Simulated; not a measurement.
The numbers below are computed, except where a source is named.
Exchange energies: the exact (Fock) value of the Kohn-Sham orbitals and density-functional approximations, in hartree. Species: Cd [Kr] 4d10 5s2; Mg [Ne] 3s2; Ir4+ [Xe] 4f14 5d5; Ba2+ [Xe]; Ag [Kr] 4d10 5s1. Level of theory: non-relativistic Kohn-Sham, exchange-only PBE, spin-polarised, spherical densities, point nucleus (a radial shooting solver on a logarithmic mesh with Libxc functionals). Every spin shell is full or empty, so the densities are truly spherical. Functionals are evaluated on that one density, not self-consistently.

functional        Cd        Mg      Ir4+      Ba2+        Ag
exact       -148.722  -15.9362  -322.611  -188.809  -143.808
LDA          -141.45   -14.580   -310.23   -180.01   -136.73
PW91         -148.78   -15.946   -322.90   -188.78   -143.87
PW86         -148.54   -16.073   -321.55   -188.33   -143.66
WC           -147.48   -15.684   -320.70   -187.24   -142.61
B86b         -148.79   -15.987   -322.76   -188.76   -143.89
TPSS         -148.38   -16.012   -321.41   -188.17   -143.50
SCAN         -149.03   -15.994   -322.92   -189.06   -144.12
MVS          -148.86   -15.921   -322.97   -188.90   -143.95

Run times: 5 timed runs behind this took 0.12 to 0.27 s of wall time each (median 0.22 s), on one thread (processor not recorded).
